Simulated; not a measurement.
Reactions of BCl2HSe, SMILES `ClB(Cl)[SeH]`.

Computed with an electronic-structure code on PBE0-D4/def2-TZVP structures; ΔE is electronic, products minus reactants. CCSD(T)/CBS adds triple-zeta CCSD(T) − MP2 to the extrapolated MP2 energy (def2 sets, frozen cores). This one scheme is used for every species. Functionals use def2-TZVPP. B3LYP here is the variant with VWN-RPA as its local correlation; programs differ in this. For Ge, Se outer-core shells are correlated without core-valence functions, which leaves a few kJ/mol of doubt a bond. Scalar relativity is left out up to krypton. One conformer a species, not always the lowest.

```csv
reaction,PBE-D4 (kJ/mol),B3LYP-D4 (kJ/mol),HF/CBS(def2) (kJ/mol),CCSD(T)/CBS(def2) (kJ/mol)
`ClB(Cl)[SeH]` + CH₄ → `CB(Cl)[SeH]` + HCl,75,74,69,70
`ClB(Cl)[SeH]` + `B1C[SiH2]1` → `[SeH][SiH]1BC1` + `ClBCl`,-11,-13,-18,-12
`ClB(Cl)[SeH]` + `B1CN1` → `ClB(Cl)B1CN1` + H₂Se,57,57,55,63
`ClB(Cl)[SeH]` + PH₃ → `P[SeH]` + `ClBCl`,47,43,29,47
`ClB(Cl)[SeH]` + `O=[CH][GeH3]` → `O=[CH][GeH2][SeH]` + `ClBCl`,2,-4,-18,0
`ClB(Cl)[SeH]` + `[SeH][SiH2][SeH]` → `[SeH][SiH]([SeH])[SeH]` + `ClBCl`,-3,-6,-9,-6
`ClB(Cl)[SeH]` + H–F → `FB(Cl)Cl` + H₂Se,-63,-76,-103,-62
`ClB(Cl)[SeH]` + SiH₄ → `[SiH3]B(Cl)[SeH]` + HCl,81,87,96,83
`ClB(Cl)[SeH]` + H₂ → `ClB[SeH]` + HCl,61,55,29,53
```

Largest T1 diagnostic: 0.014, for `O=[CH][GeH3]`.

Wall times of runs on species here (2 to 9 atoms): PBE-D4/def2-TZVPP single point (22 runs), 0.1 to 4.3 s each; PBE0-D4/def2-TZVP vibrational analysis (19 runs), 0.15 s to 2.6 min each. They ran on 2 to 4 threads of various AMD EPYC, Arm Neoverse and Intel Xeon processors (where recorded). Some hosts were shared, and the program was a development build.
